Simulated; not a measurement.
Reaction (ligand exchange at a B–N bond): `BN(C)BC` + `CNC` → `CBN(C)C` + `BNC`

Gas-phase electronic energies from the program, PBE0-D4/def2-TZVP geometries. CBS: MP2 limit from def2 TZ/QZ plus the TZ coupled-cluster correction, frozen cores. DFT in def2-TZVPP. One conformer a species, not always the lowest.

| level | ΔE (eV) |
| --- | --- |
| r2SCAN-D4 | -0.62 |
| PBE | -0.66 |
| CCSD(T)/def2-TZVPP | -0.59 |
| SCS-MP2/def2-QZVPP | -0.55 |

Task: What does CCSD(T)/CBS give? (Best estimate.)

Result: Computed: -0.58 eV. The listed levels differ from it by -0.04, -0.08, -0.01, 0.03 eV.

Largest T1 diagnostic among the species: 0.012.

From PBE to PBE0 (25 % exact exchange), in def2-TZVPP and without D4, ΔE moves by +0.05 eV. In def2-TZVPP, CCSD(T) changes the Hartree–Fock value by −0.15 eV (the triples alone add −0.02 eV) and MP2 changes it by −0.15 eV.

CCSD(T)/CBS has its own doubt, a few kJ/mol and more with outer-core shells, so smaller differences from it don't rank the levels.

Wall-clock times of runs on species here: PBE0-D4/def2-TZVP vibrational analysis (3 runs), 28 s to 2.1 min each. They ran on 2 to 4 threads of Arm Neoverse V2 (where recorded), plus one NVIDIA H100 GPU for one of the runs. Some shared hosts and GPUs; development build.
